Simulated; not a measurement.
CH₃O, charge -1, singlet, at a GFN2-xTB geometry (a state made from the parent by changing its charge) (a gas-phase anion, which may not be bound at this level); WB97M-V/def2-SVPD.

The program was given this input:
Input:
```yaml
crystal:
  periodic: [false, false, false]
  atoms:
    - {symbol: C, position_ang: [-0.51390156, 0.07626767, 0.02223563]}
    - {symbol: O, position_ang: [0.76449148, -0.11345749, -0.03307821]}
    - {symbol: H, position_ang: [-1.00021609, -0.07494676, 1.06091615]}
    - {symbol: H, position_ang: [-0.87862308, 1.13345583, -0.27366344]}
    - {symbol: H, position_ang: [-1.15368332, -0.60845513, -0.65604075]}
basis:
  gaussian:
    orbitals: def2-SVPD
hamiltonian:
  xc: {name: wB97M-V}
total_charge: -1
```

The log (banner, timings and long lists left out):

```
Functional definition: wB97M-V
546 factors; their error is unknown
232 factors; integrals over basis functions are off by at most 1.1e-5 eV
mean field evaluation 1: about -3127.8697 eV, gradient 1.7e1 eV
mean field evaluation 2: about -3128.1557 eV, gradient 1.4e1 eV
mean field evaluation 4: about -3128.4970 eV, gradient 1.2e0 eV
mean field evaluation 8: about -3128.4876 eV, gradient 1.5e-1 eV
mean field evaluation 16: about -3128.4877 eV, gradient 7.7e-6 eV
mean field -3128.48767058 eV, -114.9698013288 hartree, gradient 7.7e-6 eV, S^2 0.000000; 0 other end points of the search recorded, 0 dependent functions left out
reference -3128.48770866 eV, -114.9698027283 hartree; 9, 9 occupied and 58, 58 virtual orbitals, 546 factors
Total energy: -3128.48770866 eV, -114.9698027283 hartree
```
